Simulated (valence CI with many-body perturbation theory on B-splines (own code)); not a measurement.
# Rg¹⁰⁵⁺: electric-dipole lines

Method: relativistic CI+MBPT: four valence electrons over a frozen Dirac-Fock core [He], a basis of 11 s, 11 p, 9 d, 7 f, 5 g, 2 h, 1 i functions for each j, with the one-electron correlation potential Σ1 (screened to all orders), the two-electron term Σ2, the three-electron term Σ3, Breit, model QED; selected single and double excitations, second order for the rest (own B-spline code, finite nucleus).

No measured spectrum was set against this ion. As an estimate, large intervals hold to a few tenths of a per cent, small ones and those within an open d or f shell to about a per cent. Among the levels kept, up to 260 cm⁻¹ of a level comes from second order outside the variational space, and about a tenth of that is noise between levels of different J, which matters for small intervals. The start configuration was taken from a lighter ion of the sequence.

Lines 1 to 50 of 207 in falling wavelength, among levels below 2834.5 Ry, chosen from the strongest by gf and those to the six lowest levels. Wavelengths and rates use the calculated energies. Electric multipoles are in the length gauge, E1 and E2 with the static RPA response of the core. Weak lines are less certain than strong ones. Lines between different terms over intervals too small for the method are left out, as are lines whose strength nearly cancels. The highest levels of a list are the least certain.

Levels are named by their leading jj configuration (3d3/2^4 stands for four electrons in 3d with j = 3/2), which in mixed levels can hold well under half, so a name can repeat and another be missing. Letters in brackets count levels of one name in rising energy.

| λ vac (nm) | Upper | Lower | A (s⁻¹) | log gf | Branch % |
| --- | --- | --- | --- | --- | --- |
| 16.34 | (2s 2p1/2^2 3p1/2) J=1 | (2s 2p1/2^2 3s) J=0 | 3.86e+08 | -2.33 | 0.0 |
| 13.15 | (2s 2p1/2^2 3d3/2) J=1 | (2s 2p1/2^2 3p3/2) J=1 | 3.84e+08 | -2.52 | 0.0 |
| 13.04 | (2s 2p1/2^2 3d3/2) J=2 | (2s 2p1/2^2 3p3/2) J=1 | 4.17e+07 | -3.28 | 0.0 |
| 11.95 | (2s^2 2p1/2 3d3/2) J=2 | (2s^2 2p1/2 3p3/2) J=1 | 6.11e+07 | -3.18 | 0.0 |
| 11.54 | (2s^2 2p1/2 3d3/2) J=2 | (2s^2 2p1/2 3p3/2) J=2 | 5.86e+08 | -2.23 | 0.0 |
| 11.17 | (2s 2p1/2^2 3d3/2) J=1 | (2s 2p1/2^2 3p3/2) J=2 | 1.19e+08 | -3.17 | 0.0 |
| 11.09 | (2s 2p1/2^2 3d3/2) J=2 | (2s 2p1/2^2 3p3/2) J=2 | 7.00e+08 | -2.19 | 0.0 |
| 9.502 | (2s^2 2p1/2 3d3/2) J=1 | (2s^2 2p1/2 3p3/2) J=1 | 9.59e+08 | -2.41 | 0.0 |
| 9.241 | (2s^2 2p1/2 3d3/2) J=1 | (2s^2 2p1/2 3p3/2) J=2 | 1.66e+08 | -3.19 | 0.0 |
| 9.178 | (2s^2 2p1/2 3d5/2) J=2 | (2s 2p1/2^2 3d3/2) J=2 | 3.63e+06 | -4.64 | 0.0 |
| 9.124 | (2s^2 2p1/2 3d5/2) J=2 | (2s 2p1/2^2 3d3/2) J=1 | 1.68e+06 | -4.98 | 0.0 |
| 8.783 | (2s^2 2p1/2 3p1/2) J=1 | (2s^2 2p1/2 3s) J=1 | 5.39e+09 | -1.73 | 0.0 |
| 8.694 | (2s^2 2p1/2 3p1/2) J=1 | (2s^2 2p1/2 3s) J=0 | 2.81e+09 | -2.02 | 0.0 |
| 7.511 | (2s 2p1/2^2 3p1/2) J=1 | (2s 2p1/2^2 3s) J=1 | 9.39e+09 | -1.62 | 0.0 |
| 7.116 | (2s 2p1/2^2 3p1/2) J=0 | (2s 2p1/2^2 3s) J=1 | 1.61e+10 | -1.91 | 0.0 |
| 4.747 | (2s^2 2p1/2 3p1/2) J=0 | (2s^2 2p1/2 3s) J=1 | 5.96e+10 | -1.70 | 0.1 |
| 3.128 | (2s 2p1/2 2p3/2^2) J=2 [a] | (2s^2 2p3/2^2) J=2 | 3.97e+09 | -2.54 | 0.0 |
| 2.939 | (2s 2p1/2^2 3p1/2) J=1 | (2s^2 2p1/2 3p1/2) J=0 | 1.47e+10 | -2.24 | 0.0 |
| 2.867 | (2s 2p1/2 2p3/2^2) J=3 | (2s^2 2p3/2^2) J=2 | 1.65e+10 | -1.85 | 0.0 |
| 2.637 | (2p1/2 2p3/2^3) J=1 | (2s 2p3/2^3) J=1 | 6.72e+09 | -2.68 | 0.0 |
| 2.588 | (2p1/2 2p3/2^3) J=2 | (2s 2p3/2^3) J=1 | 2.13e+10 | -1.97 | 0.0 |
| 2.487 | (2s 2p1/2^2 3d3/2) J=1 | (2s^2 2p1/2 3d3/2) J=1 | 5.09e+09 | -2.85 | 0.0 |
| 2.483 | (2s 2p1/2^2 3d3/2) J=2 | (2s^2 2p1/2 3d3/2) J=1 | 2.35e+10 | -1.96 | 0.0 |
| 2.447 | (2s 2p1/2 2p3/2^2) J=1 [a] | (2s^2 2p3/2^2) J=0 | 1.63e+09 | -3.36 | 0.0 |
| 2.439 | (2s 2p1/2^2 3d5/2) J=3 | (2s^2 2p1/2 3d5/2) J=2 | 4.26e+10 | -1.58 | 0.0 |
| 2.439 | (2s 2p1/2^2 3d5/2) J=3 | (2s^2 2p1/2 3d5/2) J=3 | 2.14e+10 | -1.87 | 0.0 |
| 2.428 | (2s 2p1/2 2p3/2^2) J=1 [b] | (2s^2 2p3/2^2) J=0 | 2.53e+10 | -2.17 | 0.0 |
| 2.393 | (2s 2p1/2^2 3p3/2) J=2 | (2s^2 2p1/2 3p3/2) J=1 | 1.58e+10 | -2.17 | 0.0 |
| 2.393 | (2s 2p1/2^2 3s) J=1 | (2s^2 2p1/2 3s) J=1 | 3.18e+10 | -2.09 | 0.0 |
| 2.387 | (2s 2p1/2^2 3s) J=1 | (2s^2 2p1/2 3s) J=0 | 8.59e+09 | -2.66 | 0.0 |
| 2.376 | (2s 2p1/2^2 3p3/2) J=2 | (2s^2 2p1/2 3p3/2) J=2 | 2.18e+10 | -2.03 | 0.0 |
| 2.360 | (2s 2p1/2^2 3d3/2) J=1 | (2s^2 2p1/2 3d3/2) J=2 | 4.75e+10 | -1.92 | 0.0 |
| 2.357 | (2s 2p1/2^2 3d3/2) J=2 | (2s^2 2p1/2 3d3/2) J=2 | 2.57e+10 | -1.97 | 0.0 |
| 2.328 | (2s 2p1/2^2 3d5/2) J=2 | (2s^2 2p1/2 3d5/2) J=2 | 8.79e+09 | -2.45 | 0.0 |
| 2.328 | (2s 2p1/2^2 3d5/2) J=2 | (2s^2 2p1/2 3d5/2) J=3 | 4.79e+10 | -1.71 | 0.0 |
| 2.319 | (2s 2p1/2^2 3p3/2) J=1 | (2s^2 2p1/2 3p3/2) J=1 | 9.98e+09 | -2.62 | 0.0 |
| 2.303 | (2s 2p1/2^2 3p3/2) J=1 | (2s^2 2p1/2 3p3/2) J=2 | 4.87e+10 | -1.94 | 0.0 |
| 2.301 | (2s 2p1/2^2 2p3/2) J=2 | (2s^2 2p1/2 2p3/2) J=2 | 2.89e+10 | -1.94 | 24.6 |
| 2.288 | (2s 2p1/2^2 3p1/2) J=1 | (2s^2 2p1/2 3p1/2) J=1 | 3.67e+10 | -2.06 | 0.0 |
| 2.263 | (2s 2p1/2^2 2p3/2) J=2 | (2s^2 2p1/2 2p3/2) J=1 | 3.13e+10 | -1.92 | 26.7 |
| 2.250 | (2s 2p1/2^2 3p1/2) J=0 | (2s^2 2p1/2 3p1/2) J=1 | 9.25e+10 | -2.15 | 0.2 |
| 2.156 | (2p1/2^2 2p3/2^2) J=2 | (2s 2p1/2 2p3/2^2) J=1 [b] | 2.41e+09 | -3.08 | 0.0 |
| 2.141 | (2p1/2^2 2p3/2^2) J=2 | (2s 2p1/2 2p3/2^2) J=1 [a] | 3.35e+10 | -1.94 | 0.0 |
| 2.128 | (2p1/2^2 2p3/2^2) J=2 | (2s 2p1/2 2p3/2^2) J=2 [b] | 4.05e+10 | -1.86 | 0.0 |
| 2.042 | (2s 2p1/2^2 3s) J=0 | (2s^2 2p1/2 3s) J=1 | 3.42e+10 | -2.67 | 0.0 |
| 1.993 | (2s 2p1/2 2p3/2^2) J=2 [b] | (2s^2 2p3/2^2) J=2 | 3.32e+10 | -2.01 | 0.0 |
| 1.981 | (2s 2p1/2 2p3/2^2) J=1 [a] | (2s^2 2p3/2^2) J=2 | 4.55e+10 | -2.09 | 0.0 |
| 1.968 | (2s 2p1/2 2p3/2^2) J=1 [b] | (2s^2 2p3/2^2) J=2 | 3.41e+09 | -3.23 | 0.0 |
| 1.956 | (2p1/2 2p3/2^3) J=1 | (2s 2p3/2^3) J=2 | 8.09e+10 | -1.86 | 0.0 |
| 1.928 | (2p1/2 2p3/2^3) J=2 | (2s 2p3/2^3) J=2 | 5.22e+10 | -1.84 | 0.0 |

Time and hardware: the calculation behind this took 2.5 min (wall time) on one thread of Intel Xeon Platinum 8488C (Sapphire Rapids). The host was shared with other jobs, which can slow a run.
